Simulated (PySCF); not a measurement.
Isomers of C6H14O2Si.

All values: PBE0/pcSseg-1 (PySCF) at PBE0-D3(BJ)/def2-SVP geometries, gas phase, one conformer each.

Task: Rank by HOMO energy, lowest first.
A. `[CH3:1][O:2][SiH:3]([O:4][CH3:5])[CH:6]1[CH2:7][CH2:8][CH2:9]1` with C1–O2–Si3–O4 -54°, O2–Si3–O4–C5 172°, O2–Si3–C6–C7 -46°, Si3–C6–C7–C8 138°, C6–C7–C8–C9 -18°, C7–C8–C9–C6 18°, Si3–C6–C9–C8 -140°
B. `[CH3:1][C@@H:2]1[CH2:3][CH2:4][CH2:5][C@@H:6]1[SiH:7]([OH:8])[OH:9]` with C5–C6–Si7–O8 -69°, C6–Si7–O8–H 164°, C6–Si7–O9–H 104°, C1–C2–C3–C4 -154°, C2–C3–C4–C5 2°, C3–C4–C5–C6 24°, C4–C5–C6–Si7 86°
C. `[CH3:1][C:2]([CH3:3])([CH3:4])[CH2:5][C:6](=[O:7])[O:8][SiH3:9]` with C2–C5–C6–O7 78°, C5–C6–O8–Si9 176°

Result: C (-8.07 eV), B (-7.69 eV), A (-7.44 eV).

Task: Rank by dipole moment, lowest first.
A. `[CH3:1][C@@H:2]1[CH2:3][CH2:4][CH2:5][C@@H:6]1[SiH:7]([OH:8])[OH:9]` with C5–C6–Si7–O8 -69°, C6–Si7–O8–H 164°, C6–Si7–O9–H 104°, C1–C2–C3–C4 -154°, C2–C3–C4–C5 2°, C3–C4–C5–C6 24°, C4–C5–C6–Si7 86°
B. `[CH3:1][C:2]([CH3:3])([CH3:4])[SiH:5]1[O:6][CH2:7][CH2:8][O:9]1` with C2–Si5–O6–C7 -131°, Si5–O6–C7–C8 27°, O6–C7–C8–O9 -34°, C7–C8–O9–Si5 25°
C. `[CH3:1][O:2][SiH:3]([O:4][CH3:5])[CH:6]1[CH2:7][CH2:8][CH2:9]1` with C1–O2–Si3–O4 -54°, O2–Si3–O4–C5 172°, O2–Si3–C6–C7 -46°, Si3–C6–C7–C8 138°, C6–C7–C8–C9 -18°, C7–C8–C9–C6 18°, Si3–C6–C9–C8 -140°
D. `[CH3:1][C:2]([CH3:3])([CH3:4])[CH2:5][C:6](=[O:7])[O:8][SiH3:9]` with C2–C5–C6–O7 78°, C5–C6–O8–Si9 176°

Result: B (0.88 D), C (1.15 D), D (1.60 D), A (1.77 D).

All values together:

```tsv
SMILES	μ (D)	HOMO (eV)	LUMO (eV)	lowest IAO charge (e)	highest IAO charge (e)	lowest Hirshfeld charge (e)	highest Hirshfeld charge (e)
CC(C)(C)[SiH]1OCCO1	0.88	-7.50	1.07	-0.644 (O)	+1.284 (Si)	-0.245 (O)	+0.460 (Si)
C[C@@H]1CCC[C@@H]1[SiH](O)O	1.77	-7.69	0.91	-0.791 (O)	+1.283 (Si)	-0.316 (O)	+0.456 (Si)
CC(C)(C)CC(=O)O[SiH3]	1.60	-8.07	-0.11	-0.578 (O)	+0.811 (Si)	-0.240 (O)	+0.379 (Si)
CO[SiH](OC)C1CCC1	1.15	-7.44	1.14	-0.641 (O)	+1.302 (Si)	-0.234 (O)	+0.452 (Si)
```

Conformers: `[CH3:1][C:2]([CH3:3])([CH3:4])[SiH:5]1[O:6][CH2:7][CH2:8][O:9]1` with C2–Si5–O6–C7 -131°, Si5–O6–C7–C8 27°, O6–C7–C8–O9 -34°, C7–C8–O9–Si5 25°; `[CH3:1][C@@H:2]1[CH2:3][CH2:4][CH2:5][C@@H:6]1[SiH:7]([OH:8])[OH:9]` with C5–C6–Si7–O8 -69°, C6–Si7–O8–H 164°, C6–Si7–O9–H 104°, C1–C2–C3–C4 -154°, C2–C3–C4–C5 2°, C3–C4–C5–C6 24°, C4–C5–C6–Si7 86°; `[CH3:1][C:2]([CH3:3])([CH3:4])[CH2:5][C:6](=[O:7])[O:8][SiH3:9]` with C2–C5–C6–O7 78°, C5–C6–O8–Si9 176°; `[CH3:1][O:2][SiH:3]([O:4][CH3:5])[CH:6]1[CH2:7][CH2:8][CH2:9]1` with C1–O2–Si3–O4 -54°, O2–Si3–O4–C5 172°, O2–Si3–C6–C7 -46°, Si3–C6–C7–C8 138°, C6–C7–C8–C9 -18°, C7–C8–C9–C6 18°, Si3–C6–C9–C8 -140°.

Cost: 4 timed runs behind this (PBE0/pcSseg-1 NMR shielding; inputs of 23 atoms) took 47 to 58 s of wall time each, on one thread of Arm Neoverse V1 or Arm Neoverse V2 (where recorded). Some hosts were shared with other jobs.
